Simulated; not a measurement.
Consider the substitution at a C–S bond: `NC(N)([SiH3])S` + NH₃ → `NC(N)(N)[SiH3]` + H₂S.

Program: an electronic-structure code. Geometries: PBE0-D4/def2-TZVP. ΔE: electronic, gas phase. CCSD(T)/CBS is the MP2 limit (def2-TZVPP, def2-QZVPP) plus CCSD(T) − MP2 in def2-TZVPP, frozen cores. This one scheme is used for every species. DFT in def2-TZVPP. B3LYP here is the variant with VWN-RPA as its local correlation; programs differ in this. One conformer a species, not always the lowest.

`NC(N)([SiH3])S`:

Z-matrix (Å, degrees):
```
C
N 1 1.428
Si 1 1.903 2 110.7
N 1 1.434 2 109.4 3 120.2
S 1 1.907 2 113.5 3 -119.8
H 2 1.011 1 111.6 3 57.3
H 2 1.016 1 111.2 3 177.1
H 3 1.484 1 108.2 2 174.8
H 3 1.488 1 108.1 2 -66.0
H 3 1.485 1 110.9 2 54.0
H 4 1.012 1 111.6 2 178.5
H 4 1.015 1 111.6 2 57.6
H 5 1.344 1 98.0 2 58.5
```

NH₃:

Z-matrix (Å, degrees):
```
N
H 1 1.013
H 1 1.013 2 107.1
H 1 1.013 2 107.1 3 -114.5
```

`NC(N)(N)[SiH3]`:

```xyz
14

N     0.024   -1.641   -0.060
C     0.024   -0.216   -0.294
N    -1.094    0.040   -1.190
N     1.230    0.228   -0.999
Si   -0.214    0.681    1.386
H     0.223   -2.101   -0.946
H     0.759   -1.900    0.586
H    -1.914   -0.438   -0.839
H    -1.308    1.028   -1.259
H     1.071    1.098   -1.491
H     2.004    0.370   -0.360
H    -1.478    0.285    2.063
H    -0.262    2.142    1.095
H     0.934    0.425    2.308
```

H₂S:

Z-matrix (Å, degrees):
```
S
H 1 1.341
H 1 1.341 2 92.3
```

| level | ΔE (kJ/mol) | difference from CCSD(T)/CBS |
| --- | --- | --- |
| PBE-D4 | 20.8 | 3.5 |
| r2SCAN-D4 | 19.2 | 1.9 |
| PBE0-D4 | 17.7 | 0.4 |
| B3LYP-D4 | 19.2 | 1.9 |
| ωB97X-V | 11.6 | -5.7 |
| ωB97M-V | 14.0 | -3.3 |
| B2PLYP | 16.0 | -1.3 |
| PBE | 18.0 | 0.7 |
| r2SCAN | 18.7 | 1.4 |
| PBE0 | 15.2 | -2.1 |
| B3LYP | 14.2 | -3.1 |
| HF/def2-TZVPP | 5.8 | -11.5 |
| MP2/def2-TZVPP | 19.9 | 2.6 |
| SCS-MP2/def2-TZVPP | 16.1 | -1.2 |
| CCSD/def2-TZVPP | 9.9 | -7.4 |
| CCSD(T)/def2-TZVPP | 13.0 | -4.3 |
| HF/def2-QZVPP | 6.0 | -11.3 |
| MP2/def2-QZVPP | 22.5 | 5.2 |
| SCS-MP2/def2-QZVPP | 18.6 | 1.3 |
| HF/CBS(def2) | 6.0 | -11.3 |
| MP2/CBS(def2) | 24.3 | 7.0 |
| CCSD/CBS(def2) | 14.3 | -3.0 |
| CCSD(T)/CBS | 17.3 | 0 |

Largest T1 diagnostic among the species: 0.012.

In def2-TZVPP, CCSD(T) changes the Hartree–Fock value by +7.2 kJ/mol (the triples alone add +3.1 kJ/mol) and MP2 changes it by +14.1 kJ/mol. The D4 term adds +5.0 kJ/mol with B3LYP and +2.6 kJ/mol with PBE0; it sums over pairs of atoms, weighted by their polarisabilities, and B3LYP, whose exchange is more repulsive, gets the larger term.

CCSD(T)/CBS has its own doubt, a few kJ/mol and more with outer-core shells, so smaller differences from it don't rank the levels.

Wall times of runs on species here (3 to 14 atoms): B97M-V/def2-TZVPP single point (2 runs), 0.55 to 1.2 s each on 2 threads; PBE0-D4/def2-TZVPP single point (4 runs), 0.25 to 5.5 s each on 2 to 4 threads; r2SCAN-D4/def2-TZVPP single point (4 runs), 0.45 to 7 s each on 2 to 4 threads; wB97M-V/def2-TZVPP single point (4 runs), 0.7 to 16 s each on 2 to 4 threads; PBE0-D4/def2-TZVP relaxation (4 runs), 0.6 to 60 s each on 2 to 4 threads; CCSD(T)/def2-TZVPP single point (4 runs), 0.3 s to 5.2 min each on 2 to 4 threads. They ran on various AMD EPYC, Arm Neoverse and Intel Xeon processors (where recorded). Some hosts were shared, and the program was a development build.
